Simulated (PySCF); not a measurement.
PySCF input file for Al(Me)(Cl) (CH3AlCl), SMILES [Cl][Al+][CH3], charge +1, M06-2X/def2-TZVPD. Geometry: B3LYP-D3(BJ)/def2-TZVP. The spin state was assumed, not searched. The isomer is the one that the SMILES or the coordinates give; other isomers of the formula were not compared.

```python
import numpy as np
from pyscf import gto, scf, dft, lo
from pyscf.data import radii
from pyscf.prop.polarizability import rks as pol

mol = gto.M(
    atom='''
    Al   -0.00000000   -0.00000000   -0.41086903
    C     0.00000000   -0.00000000   -2.32178237
    H    -0.89330787   -0.51575154   -2.68001072
    H     0.89330788   -0.51575154   -2.68001072
    H     0.00000000    1.03150310   -2.68001072
    Cl    0.00000000    0.00000000    1.60658963
    ''',
    basis='def2-TZVPD',
    charge=1,
    spin=0,
    symmetry=True,
    max_memory=1600,
    verbose=4,
)
mf = dft.RKS(mol, xc='m06-2x').density_fit(auxbasis='def2-universal-jkfit')
mf.grids.level = 4
mf.conv_tol = 1e-10
mf.max_cycle = 100
mf.kernel()
mf.analyze()

# [left out here: the lines that compute and print the populations, bond orders and multipoles]
```

Program output:

```
PySCF version 2.14.0

[INPUT] verbose = 4
[INPUT] num. atoms = 6
[INPUT] num. electrons = 38
[INPUT] charge = 1
[INPUT] spin (= nelec alpha-beta = 2S) = 0
[INPUT] symmetry True subgroup None
[INPUT] Mole.unit = angstrom
[INPUT] Symbol           X                Y                Z      unit          X                Y                Z       unit  Magmom
[INPUT]  1 Al     0.000000000000   0.000000000000  -0.410869030000 AA    0.000000000000   0.000000000000  -0.776429939766 Bohr   0.0
[INPUT]  2 C      0.000000000000   0.000000000000  -2.321782370000 AA    0.000000000000   0.000000000000  -4.387532800144 Bohr   0.0
[INPUT]  3 H     -0.893307870000  -0.515751540000  -2.680010720000 AA   -1.688107219219  -0.974629158923  -5.064486271698 Bohr   0.0
[INPUT]  4 H      0.893307880000  -0.515751540000  -2.680010720000 AA    1.688107238116  -0.974629158923  -5.064486271698 Bohr   0.0
[INPUT]  5 H      0.000000000000   1.031503100000  -2.680010720000 AA    0.000000000000   1.949258355640  -5.064486271698 Bohr   0.0
[INPUT]  6 Cl     0.000000000000   0.000000000000   1.606589630000 AA    0.000000000000   0.000000000000   3.036014395266 Bohr   0.0

nuclear repulsion = 117.320830587863
point group symmetry = C3v, use subgroup Cs
symmetry origin: [ 4.84545168e-10  9.69090318e-10 -2.90727087e-09]
symmetry axis x: [ 8.66025405e-01 -4.99999998e-01 -3.65004505e-11]
symmetry axis y: [-2.72444091e-10 -5.44887911e-10  1.00000000e+00]
symmetry axis z: [-4.99999998e-01 -8.66025405e-01 -6.08108819e-10]
num. orbitals of irrep A' = 101
num. orbitals of irrep A" = 52
number of shells = 59
number of NR pGTOs = 226
number of NR cGTOs = 153
basis = def2-TZVPD
ecp = {}


[settings echo left out]
init E= -742.702349442482
HOMO (A') = -0.384465843007838  LUMO (A') = -0.106634750290542  gap/eV = 7.56017
cycle= 1 E= -742.258867470718  delta_E= 0.443  |g|= 0.343  |ddm|= 2.16
HOMO (A") = -0.59470776505157  LUMO (A') = -0.284087087995723  gap/eV = 8.45242
cycle= 2 E= -742.271544957354  delta_E= -0.0127  |g|= 0.33  |ddm|= 1.05
HOMO (A') = -0.618808999666444  LUMO (A') = -0.259589019567461  gap/eV = 9.77487
cycle= 3 E= -742.300933286672  delta_E= -0.0294  |g|= 0.0311  |ddm|= 0.475
HOMO (A') = -0.610477463643874  LUMO (A') = -0.252117775215191  gap/eV = 9.75146
cycle= 4 E= -742.301093805069  delta_E= -0.000161  |g|= 0.00832  |ddm|= 0.0613
HOMO (A') = -0.61099346818064  LUMO (A') = -0.252745462980084  gap/eV = 9.74842
cycle= 5 E= -742.301106351159  delta_E= -1.25e-05  |g|= 0.00164  |ddm|= 0.0117
HOMO (A') = -0.611078109943621  LUMO (A') = -0.25272695547806  gap/eV = 9.75123
cycle= 6 E= -742.301107057288  delta_E= -7.06e-07  |g|= 0.00051  |ddm|= 0.00345
HOMO (A') = -0.611035622403909  LUMO (A') = -0.25271212465591  gap/eV = 9.75048
cycle= 7 E= -742.301107122755  delta_E= -6.55e-08  |g|= 0.000171  |ddm|= 0.000732
HOMO (A') = -0.611077945767656  LUMO (A') = -0.252731679295023  gap/eV = 9.75110
cycle= 8 E= -742.301107131949  delta_E= -9.19e-09  |g|= 5.02e-05  |ddm|= 0.000281
HOMO (A') = -0.611072695882864  LUMO (A') = -0.252726575541024  gap/eV = 9.75109
cycle= 9 E= -742.301107132906  delta_E= -9.56e-10  |g|= 9.11e-06  |ddm|= 8.1e-05
HOMO (A') = -0.611073357920799  LUMO (A') = -0.252726803674802  gap/eV = 9.75111
cycle= 10 E= -742.301107132958  delta_E= -5.25e-11  |g|= 1.86e-06  |ddm|= 1.94e-05
HOMO (A') = -0.611073532953496  LUMO (A') = -0.252726779629441  gap/eV = 9.75111
Extra cycle  E= -742.301107132957  delta_E= 1.36e-12  |g|= 1.32e-06  |ddm|= 6.35e-06
converged SCF energy = -742.301107132957
**** SCF Summaries ****
Total Energy =                        -742.301107132956986
Nuclear Repulsion Energy =             117.320830587862531
One-electron Energy =                -1250.235043708351441
Two-electron Energy =                  390.613105987531981
Two-electron Coulomb Energy =          443.820913190878514
DFT Exchange-Correlation Energy =      -53.207807203346505
HOMO-LUMO gap [eV] =                     9.751111833714578
Wave-function symmetry = A'
occupancy for each irrep:     A'   A"
                              15    4
**** MO energy ****
MO #1 (A' #1), energy= -102.856934789671 occ= 2
MO #2 (A' #2), energy= -57.1468548217733 occ= 2
MO #3 (A' #3), energy= -10.7529232420972 occ= 2
MO #4 (A' #4), energy= -10.0201098235587 occ= 2
MO #5 (A' #5), energy= -7.7400423086708 occ= 2
MO #6 (A' #6), energy= -7.73766753230659 occ= 2
MO #7 (A" #1), energy= -7.73766753198255 occ= 2
MO #8 (A' #7), energy= -4.67582770590455 occ= 2
MO #9 (A' #8), energy= -3.17966888845052 occ= 2
MO #10 (A" #2), energy= -3.17966888778676 occ= 2
MO #11 (A' #9), energy= -3.17420375977998 occ= 2
MO #12 (A' #10), energy= -1.13099992296759 occ= 2
MO #13 (A' #11), energy= -1.00202112828089 occ= 2
MO #14 (A' #12), energy= -0.703754784693701 occ= 2
MO #15 (A' #13), energy= -0.689843061784278 occ= 2
MO #16 (A" #3), energy= -0.68984305770238 occ= 2
MO #17 (A' #14), energy= -0.61421888875232 occ= 2
MO #18 (A" #4), energy= -0.614218888866032 occ= 2
[...]
MO #135 (A' #89), energy= 3.12789912970675 occ= 0
MO #136 (A" #47), energy= 3.12790341138384 occ= 0
MO #137 (A" #48), energy= 3.15408823929315 occ= 0
MO #138 (A' #90), energy= 3.20233779847496 occ= 0
MO #139 (A" #49), energy= 3.39734568214138 occ= 0
MO #140 (A' #91), energy= 3.39734727695389 occ= 0
MO #141 (A' #92), energy= 3.46256332122853 occ= 0
MO #142 (A" #50), energy= 4.10325653422665 occ= 0
MO #143 (A' #93), energy= 4.10325983905718 occ= 0
MO #144 (A' #94), energy= 4.31346726308763 occ= 0
MO #145 (A' #95), energy= 7.45502367767406 occ= 0
MO #146 (A" #51), energy= 9.20002694985026 occ= 0
MO #147 (A' #96), energy= 9.20002702697485 occ= 0
MO #148 (A' #97), energy= 9.89816073165845 occ= 0
MO #149 (A' #98), energy= 10.7277896851927 occ= 0
MO #150 (A" #52), energy= 10.7277897011343 occ= 0
MO #151 (A' #99), energy= 11.2164682863403 occ= 0
MO #152 (A' #100), energy= 22.2107751285653 occ= 0
MO #153 (A' #101), energy= 25.4471753619671 occ= 0
 ** Mulliken pop on meta-lowdin orthogonal AOs  **
 ** Mulliken pop  **
pop of  0 Al 1s           1.99997
pop of  0 Al 2s           1.99933
pop of  0 Al 3s           0.85551
pop of  0 Al 4s           0.01163
pop of  0 Al 5s           0.00019
pop of  0 Al 6s           0.00076
pop of  0 Al 2px          1.99984
pop of  0 Al 2py          1.99984
pop of  0 Al 2pz          1.99992
pop of  0 Al 3px          0.18143
pop of  0 Al 3py          0.18143
pop of  0 Al 3pz          0.57936
pop of  0 Al 4px          0.00447
pop of  0 Al 4py          0.00447
pop of  0 Al 4pz          0.01302
pop of  0 Al 5px          0.00109
pop of  0 Al 5py          0.00109
pop of  0 Al 5pz          0.00074
pop of  0 Al 6px          0.00009
pop of  0 Al 6py          0.00009
pop of  0 Al 6pz          0.00060
pop of  0 Al 3dxy         0.00007
pop of  0 Al 3dyz         0.00646
pop of  0 Al 3dz^2        0.00426
pop of  0 Al 3dxz         0.00646
pop of  0 Al 3dx2-y2      0.00007
pop of  0 Al 4dxy         0.00001
pop of  0 Al 4dyz         0.00041
pop of  0 Al 4dz^2        0.00097
pop of  0 Al 4dxz         0.00041
pop of  0 Al 4dx2-y2      0.00001
pop of  0 Al 5dxy         0.00000
pop of  0 Al 5dyz         0.00305
pop of  0 Al 5dz^2        0.00082
pop of  0 Al 5dxz         0.00305
pop of  0 Al 5dx2-y2      0.00000
pop of  0 Al 4f-3         0.00001
pop of  0 Al 4f-2         0.00008
pop of  0 Al 4f-1         0.00193
pop of  0 Al 4f+0         0.00137
pop of  0 Al 4f+1         0.00193
pop of  0 Al 4f+2         0.00008
pop of  0 Al 4f+3         0.00000
pop of  1 C 1s            1.99995
pop of  1 C 2s            1.07401
pop of  1 C 3s            0.00130
pop of  1 C 4s            0.00243
pop of  1 C 5s            0.00046
pop of  1 C 6s            0.00029
pop of  1 C 2px           1.17518
pop of  1 C 2py           1.17518
pop of  1 C 2pz           1.14227
pop of  1 C 3px           0.00115
pop of  1 C 3py           0.00115
pop of  1 C 3pz           0.00146
pop of  1 C 4px           0.00033
pop of  1 C 4py           0.00033
pop of  1 C 4pz           0.00035
pop of  1 C 3dxy          0.00147
pop of  1 C 3dyz          0.00033
pop of  1 C 3dz^2         0.00223
pop of  1 C 3dxz          0.00033
pop of  1 C 3dx2-y2       0.00147
pop of  1 C 4dxy          0.00014
pop of  1 C 4dyz          0.00111
pop of  1 C 4dz^2         0.00031
pop of  1 C 4dxz          0.00111
pop of  1 C 4dx2-y2       0.00014
pop of  1 C 5dxy          0.00010
pop of  1 C 5dyz          0.00009
pop of  1 C 5dz^2         0.00008
pop of  1 C 5dxz          0.00009
pop of  1 C 5dx2-y2       0.00010
pop of  1 C 4f-3          0.00102
pop of  1 C 4f-2          0.00004
pop of  1 C 4f-1          0.00001
pop of  1 C 4f+0          0.00095
pop of  1 C 4f+1          0.00001
pop of  1 C 4f+2          0.00004
pop of  1 C 4f+3          0.00000
pop of  2 H 1s            0.80013
pop of  2 H 2s            0.00371
pop of  2 H 3s            0.00287
pop of  2 H 2px           0.00073
pop of  2 H 2py           0.00037
pop of  2 H 2pz           0.00066
pop of  2 H 3px           0.00043
pop of  2 H 3py           0.00055
pop of  2 H 3pz           0.00052
pop of  3 H 1s            0.80013
pop of  3 H 2s            0.00371
pop of  3 H 3s            0.00287
pop of  3 H 2px           0.00073
pop of  3 H 2py           0.00037
pop of  3 H 2pz           0.00066
pop of  3 H 3px           0.00043
pop of  3 H 3py           0.00055
pop of  3 H 3pz           0.00052
pop of  4 H 1s            0.80013
pop of  4 H 2s            0.00371
pop of  4 H 3s            0.00287
pop of  4 H 2px           0.00019
pop of  4 H 2py           0.00091
pop of  4 H 2pz           0.00066
pop of  4 H 3px           0.00062
pop of  4 H 3py           0.00037
pop of  4 H 3pz           0.00052
pop of  5 Cl 1s           1.99999
pop of  5 Cl 2s           1.99975
pop of  5 Cl 3s           1.80219
pop of  5 Cl 4s           0.00158
pop of  5 Cl 5s           0.00095
pop of  5 Cl 6s           0.00032
pop of  5 Cl 2px          1.99998
pop of  5 Cl 2py          1.99998
pop of  5 Cl 2pz          1.99997
pop of  5 Cl 3px          1.83801
pop of  5 Cl 3py          1.83801
pop of  5 Cl 3pz          1.59042
pop of  5 Cl 4px          0.00108
pop of  5 Cl 4py          0.00108
pop of  5 Cl 4pz          0.00326
pop of  5 Cl 5px          0.00072
pop of  5 Cl 5py          0.00072
pop of  5 Cl 5pz          0.00053
pop of  5 Cl 6px          0.00053
pop of  5 Cl 6py          0.00053
pop of  5 Cl 6pz          0.00014
pop of  5 Cl 7px          0.00021
pop of  5 Cl 7py          0.00021
pop of  5 Cl 7pz          0.00009
pop of  5 Cl 3dxy         0.00000
pop of  5 Cl 3dyz         0.00786
pop of  5 Cl 3dz^2        0.01478
pop of  5 Cl 3dxz         0.00786
pop of  5 Cl 3dx2-y2      0.00000
pop of  5 Cl 4dxy         0.00000
pop of  5 Cl 4dyz         0.00105
pop of  5 Cl 4dz^2        0.00170
pop of  5 Cl 4dxz         0.00105
pop of  5 Cl 4dx2-y2      0.00000
pop of  5 Cl 5dxy         0.00000
pop of  5 Cl 5dyz         0.00001
pop of  5 Cl 5dz^2        0.00024
pop of  5 Cl 5dxz         0.00001
pop of  5 Cl 5dx2-y2      0.00000
pop of  5 Cl 4f-3         0.00000
pop of  5 Cl 4f-2         0.00000
pop of  5 Cl 4f-1         0.00043
pop of  5 Cl 4f+0         0.00108
pop of  5 Cl 4f+1         0.00043
pop of  5 Cl 4f+2         0.00000
pop of  5 Cl 4f+3         0.00000
 [note: PySCF takes these on meta-Lowdin orbitals]
 ** Mulliken atomic charges  **
charge of    0Al =      1.13368
charge of    1C =     -0.58700
charge of    2H =      0.19002
charge of    3H =      0.19002
charge of    4H =      0.19002
charge of    5Cl =     -0.11675

WARN: System has nonzero charge 1; the dipole moment is origin-dependent.
Location of origin: [0. 0. 0.]

Dipole moment(X, Y, Z, Debye):  0.00000, -0.00000, -3.87939
Mulliken charges [ 0.74   -0.728   0.2961  0.2961  0.2961  0.0998] spin [0. 0. 0. 0. 0. 0.]
lowdin charges [ 0.5935 -0.1455  0.0384  0.0384  0.0384  0.4368] spin [0. 0. 0. 0. 0. 0.]
meta_lowdin charges [ 1.1337 -0.587   0.19    0.19    0.19   -0.1167] spin [0. 0. 0. 0. 0. 0.]
IAO charges [ 1.2723 -0.7684  0.2203  0.2203  0.2203 -0.1649] spin [0. 0. 0. 0. 0. 0.]
bond order Al1-C2: Mayer 0.950, Wiberg (Lowdin) 1.090
bond order Al1-H3: Mayer 0.075, Wiberg (Lowdin) 0.185
bond order C2-H3: Mayer 0.914, Wiberg (Lowdin) 0.952
bond order Al1-H4: Mayer 0.075, Wiberg (Lowdin) 0.185
bond order C2-H4: Mayer 0.914, Wiberg (Lowdin) 0.952
bond order H3-H4: Mayer 0.028, Wiberg (Lowdin) 0.125
bond order Al1-H5: Mayer 0.075, Wiberg (Lowdin) 0.185
bond order C2-H5: Mayer 0.914, Wiberg (Lowdin) 0.952
bond order H3-H5: Mayer 0.028, Wiberg (Lowdin) 0.125
bond order H4-H5: Mayer 0.028, Wiberg (Lowdin) 0.125
bond order Al1-Cl6: Mayer 1.484, Wiberg (Lowdin) 2.325
bond order C2-Cl6: Mayer 0.009, Wiberg (Lowdin) 0.172
dipole / D [ 0.     -0.     -3.8794] traceless quadrupole (Buckingham) / D A [[-3.7125 -0.     -0.    ]
 [-0.     -3.7125  0.    ]
 [-0.      0.      7.425 ]]
ESP charges [ 0.9129 -0.4169  0.1741  0.1741  0.1753 -0.0196]
Isotropic polarizability 44.2830298111
Polarizability anisotropy 28.3886178288
```

The run converged.
